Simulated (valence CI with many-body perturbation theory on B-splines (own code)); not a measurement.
Values are calculated unless marked as measured or tabulated.
# Energy levels of Ra LXXXIII

Method: relativistic CI+MBPT: four valence electrons over a frozen Dirac-Fock core [He], a basis of 11 s, 11 p, 10 d, 8 f, 5 g, 2 h functions for each j, with the one-electron correlation potential Σ1 (screened to all orders), the two-electron term Σ2, the three-electron term Σ3, Breit, model QED; selected single and double excitations, second order for the rest, scaled by the run's own slope (own B-spline code, finite nucleus).

No measured spectrum was set against this ion. As an estimate, large intervals hold to a few tenths of a per cent, small ones and those within an open d or f shell to about a per cent. Among the levels kept, up to 1100 cm⁻¹ of a level comes from second order outside the variational space, and about a tenth of that is noise between levels of different J, which matters for small intervals.

Levels 136 to 172 of 172, with energies above the lowest level, (2s^2 2p1/2^2) J=0. "Leading %" is the weight of the configuration and term that name the level; weights of strongly mixed levels are sums over their largest components and can fall short. In the jj column 3d3/2^4 stands for four electrons in 3d with j = 3/2.

```csv
No.,Configuration,Term,J,E (eV),Leading %,Leading jj,Second component,g
136,2p3 3d,1P°,1,21384,30,2p1/2^2 2p3/2 3d5/2 (99 %),28 % 2p3 3d 3P°,1.087
137,2s 2p2 4s,5P,1,21658,38,2s 2p1/2^2 4s (98 %),32 % 2s 2p2 4s 3S,1.965
138,2s 2p2 4s,3P,0,21675,68,2s 2p1/2^2 4s (100 %),32 % 2s 2p2 4s 1S,
139,2s 2p2 4p,3P°,0,21710,54,2s 2p1/2^2 4p1/2 (100 %),39 % 2s 2p2 4p 5D°,
140,2s 2p2 4p,3P°,1,21711,33,2s 2p1/2^2 4p1/2 (99 %),20 % 2s 2p2 4p 5D°,1.305
141,2s2 2p 4p,3D,2,21736,50,2s^2 2p1/2 4p3/2 (100 %),33 % 2s2 2p 4p 1D,1.139
142,2s2 2p 4p,3P,1,21737,49,2s^2 2p1/2 4p3/2 (98 %),29 % 2s2 2p 4p 3S,1.516
143,2s2 2p 4d,3F°,2,21767,75,2s^2 2p1/2 4d3/2 (100 %),20 % 2s2 2p 4d 1D°,0.737
144,2s2 2p 4d,3D°,1,21779,50,2s^2 2p1/2 4d3/2 (99 %),33 % 2s2 2p 4d 1P°,0.841
145,2s2 2p 4d,3P°,2,21873,48,2s^2 2p1/2 4d5/2 (100 %),36 % 2s2 2p 4d 3D°,1.288
146,2s2 2p 4d,3F°,3,21875,45,2s^2 2p1/2 4d5/2 (100 %),33 % 2s2 2p 4d 1F°,1.089
147,2s2 2p 4f,3G,3,21892,73,2s^2 2p1/2 4f5/2 (100 %),19 % 2s2 2p 4f 1F,0.802
148,2s2 2p 4f,3F,2,21893,44,2s^2 2p1/2 4f5/2 (100 %),33 % 2s2 2p 4f 1D,0.887
149,2s2 2p 4f,3G,4,21939,42,2s^2 2p1/2 4f7/2 (100 %),33 % 2s2 2p 4f 1G,1.064
150,2s2 2p 4f,3D,3,21939,54,2s^2 2p1/2 4f7/2 (100 %),30 % 2s2 2p 4f 3F,1.199
151,2s 2p2 4p,3P°,2,22112,38,2s 2p1/2^2 4p3/2 (100 %),18 % 2s 2p2 4p 5P°,1.483
152,2s 2p2 4p,3D°,1,22115,29,2s 2p1/2^2 4p3/2 (100 %),22 % 2s 2p2 4p 1P°,1.157
153,2s 2p2 4d,3D,1,22144,48,2s 2p1/2^2 4d3/2 (100 %),33 % 2s 2p2 4d 5F,0.491
154,2s 2p2 4d,3D,2,22146,30,2s 2p1/2^2 4d3/2 (100 %),15 % 2s 2p2 4d 3F,1.089
155,2s 2p2 4d,3D,3,22247,40,2s 2p1/2^2 4d5/2 (100 %),16 % 2s 2p2 4d 5D,1.319
156,2s 2p2 4d,3D,2,22254,26,2s 2p1/2^2 4d5/2 (100 %),24 % 2s 2p2 4d 3F,1.052
157,2s 2p2 4f,3F°,3,22264,29,2s 2p1/2^2 4f5/2 (100 %),15 % 2s 2p2 4f 3G°,1.033
158,2s 2p2 4f,3F°,2,22265,47,2s 2p1/2^2 4f5/2 (100 %),30 % 2s 2p2 4f 5G°,0.657
159,2s 2p2 4f,3F°,4,22310,40,2s 2p1/2^2 4f7/2 (100 %),17 % 2s 2p2 4f 5D°,1.236
160,2s 2p2 4f,3F°,3,22312,27,2s 2p1/2^2 4f7/2 (100 %),22 % 2s 2p2 4f 3G°,1.026
161,2s 2p2 3s,5P,3,22692,65,2s 2p3/2^2 3s (100 %),35 % 2s 2p2 3s 3D,1.498
162,2s 2p2 3s,3P,2,22730,56,2s 2p3/2^2 3s (100 %),19 % 2s 2p2 3s 3D,1.327
163,2s 2p2 3s,3S,1,22838,67,2s 2p3/2^2 3s (100 %),17 % 2s 2p2 3s 5P,1.938
164,2s 2p2 3p,3D°,3,22844,41,2s 2p3/2^2 3p1/2 (100 %),21 % 2s 2p2 3p 5D°,1.277
165,2s 2p2 3p,3P°,2,22844,26,2s 2p3/2^2 3p1/2 (100 %),26 % 2s 2p2 3p 5P°,1.534
166,2s 2p2 3s,1P,1,22847,39,2s 2p3/2^2 3s (100 %),32 % 2s 2p2 3s 3D,0.948
167,2s 2p2 3s,3P,2,22854,61,2s 2p3/2^2 3s (100 %),18 % 2s 2p2 3s 1D,1.339
168,2s 2p2 3s,1S,0,22883,67,2s 2p3/2^2 3s (100 %),32 % 2s 2p2 3s 3P,
169,2s 2p2 3p,3P°,1,22983,39,2s 2p3/2^2 3p1/2 (99 %),23 % 2s 2p2 3p 1P°,1.291
170,2s 2p2 3p,3P°,1,22983,44,2s 2p3/2^2 3p1/2 (99 %),15 % 2s 2p2 3p 1P°,1.264
171,2s 2p2 3p,3D°,2,22984,32,2s 2p3/2^2 3p1/2 (100 %),24 % 2s 2p2 3p 3F°,1.025
172,2s 2p2 3p,3P°,0,22984,79,2s 2p3/2^2 3p1/2 (100 %),17 % 2s 2p2 3p 5D°,
```

Where two levels of one J and parity lie close, their mixing, g and order are uncertain.

Cost: the calculation behind this took 90 s of wall time on one thread of Arm Neoverse V2. The host was shared with other jobs, which can slow a run.
